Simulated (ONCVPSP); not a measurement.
LDA (Perdew-Zunger) ONCV dataset for Zr, scalar-relativistic all-electron reference.

The input file (ONCVPSP 4.0.1):

```
# ATOM AND REFERENCE CONFIGURATION
# atsym  z   nc   nv     iexc    psfile
  Zr 40.00    8    2        3      upf
#
#   n    l    f
    1    0    2.00
    2    0    2.00
    2    1    6.00
    3    0    2.00
    3    1    6.00
    3    2   10.00
    4    0    2.00
    4    1    6.00
    4    2    2.50
    5    0    1.50
#
# PSEUDOPOTENTIAL AND OPTIMIZATION
# lmax
    2
#
#   l,   rc,      ep,       ncon, nbas, qcut
    0    2.45    0.00    4    8    2.60
    1    2.95    0.14    3    7    3.20
    2    3.10    0.00    5   10    6.20
#
# LOCAL POTENTIAL
# lloc, lpopt,  rc(5),   dvloc0
    4    5    2.30    0.00
#
# VANDERBILT-KLEINMAN-BYLANDER PROJECTORs
# l, nproj, debl
    0    2    3.00
    1    2    2.80
    2    3    3.70
#
# MODEL CORE CHARGE
# icmod, fcfact, rcfact
    1    0.35    0.00
#
# LOG DERIVATIVE ANALYSIS
# epsh1, epsh2, depsh
   -2.00    5.00    0.02
#
# OUTPUT GRID
# rlmax, drl
    6.00    0.01
#
# TEST CONFIGURATIONS
# ncnf
    4
# nvcnf
#   n    l    f
    2
    4    2    2.00
    5    0    2.00
#
    2
    4    2    2.00
    5    0    1.00
#
    2
    4    2    2.00
    5    0    0.00
#
    3
    4    2    2.00
    5    0    0.00
    5    1    2.00
#
```

Command:

```bash
oncvpsp.x < Zr.dat > Zr.out
```

The program printed (shortened: citation, most of the input echo, consistency checks and plot data are left out):

```
ONCVPSP  (Optimized Norm-Conservinng Vanderbilt PSeudopotential)
scalar-relativistic version 4.0.1

#   n    l    f        energy (Ha)
    1    0    2.00    -6.5406517E+02
    2    0    2.00    -9.0608937E+01
    2    1    6.00    -8.0861630E+01
    3    0    2.00    -1.4789834E+01
    3    1    6.00    -1.1614758E+01
    3    2   10.00    -6.3852964E+00
    4    0    2.00    -1.9627898E+00
    4    1    6.00    -1.1562575E+00
    4    2    2.50    -1.1227865E-01
    5    0    1.50    -1.5777221E-01

Reference configufation results
  iterations    23
  all-electron total energy (Ha)   -3.59457720D+03

Begin loop to  construct optimized pseudo wave functions
and semi-local pseudopoentials for all angular momenta

   Wellstate for l =  0  n =  7
     eigenvalue =   2.8422
     asymptotic potential =   3.3422
     half-point radius =  3.9540

Calculating optimized projector #   1

 for l=   0

    Fraction of norm inside rc  0.146294
    Optimizing pswf for qcut=   2.60 a_B^-1,  ecut=   3.38 Ha

optimize: ERROR ps0norm > uunorm, code will stop
```

The run stopped because the continuity conditions at rc already need more norm inside rc than the all-electron wave has, so norm conservation cannot be met.

The run took about 0.46 s on one core of a shared server CPU.
